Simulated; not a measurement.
Reactions of FH4InO2Si, SMILES `[OH][In]([F])[O][SiH3]`.

Program: an electronic-structure code. Geometries: PBE0-D4/def2-TZVP. ΔE: electronic, gas phase. CBS: MP2 limit from def2 TZ/QZ plus the TZ coupled-cluster correction, frozen cores. This one scheme is used for every species, atoms too. For atomizations the MP2-based limit and the directly extrapolated one differ by several kJ/mol either way, and by 10 to 25 for some Ge, Se and Sn compounds, so smaller differences from it don't rank the levels. No spin–orbit coupling; open shells (•) take unrestricted orbitals. Spin–orbit coupling would lower the free atoms: a little for F, O, Si; strongly for In. Elements past krypton have def2 core potentials. Bonds to In, Se are less sure, by a few kJ/mol each and by 10 to 20 or more in all where they break to atoms, as the def2 sets lack core-valence functions. Scalar relativity is left out up to krypton. One conformer a species, not always the lowest.

Question: Order these by ΔE at CCSD(T)/CBS, lowest first. (Estimate.)
A. `[OH][In]([F])[O][SiH3]` + `[NH2][Al]([OH])[F]` → `[NH2][Al]([F])[O][SiH3]` + `[OH][In]([OH])[F]`
B. `[OH][In]([F])[O][SiH3]` + `N=C(N)[SeH]` → `N=C(N)[Se][SiH3]` + `[OH][In]([OH])[F]`
C. `[OH][In]([F])[O][SiH3]` + H₂ → `[OH][InH][F]` + silanol
D. `[OH][In]([F])[O][SiH3]` + CH₃OH → `C[O][In]([OH])[O][SiH3]` + H–F
E. `[OH][In]([F])[O][SiH3]` + H–F → `[OH][In]([F])[F]` + silanol
F. `[OH][In]([F])[O][SiH3]` → F• + 4 H• + In• + 2 O• + Si•

Answer: A (-2.8 kcal/mol), E (-0.3 kcal/mol), C (+3.2 kcal/mol), D (+6.4 kcal/mol), B (+8.8 kcal/mol), F (+706.9 kcal/mol).

Largest T1 diagnostic: 0.018, for `[OH][In]([F])[F]`.

Wall times of runs on species here (2 to 13 atoms): PBE0-D4/def2-TZVP relaxation (13 runs), 0.15 s to 3.5 min each on 2 to 4 threads, plus one NVIDIA H100 GPU for one of the runs; PBE0-D4/def2-TZVP vibrational analysis (10 runs), 0.15 s to 2.7 min each on 2 to 4 threads. They ran on various AMD EPYC, Arm Neoverse and Intel Xeon processors (where recorded). Some hosts and some GPUs were shared, so the times are rough. The program was a development build.
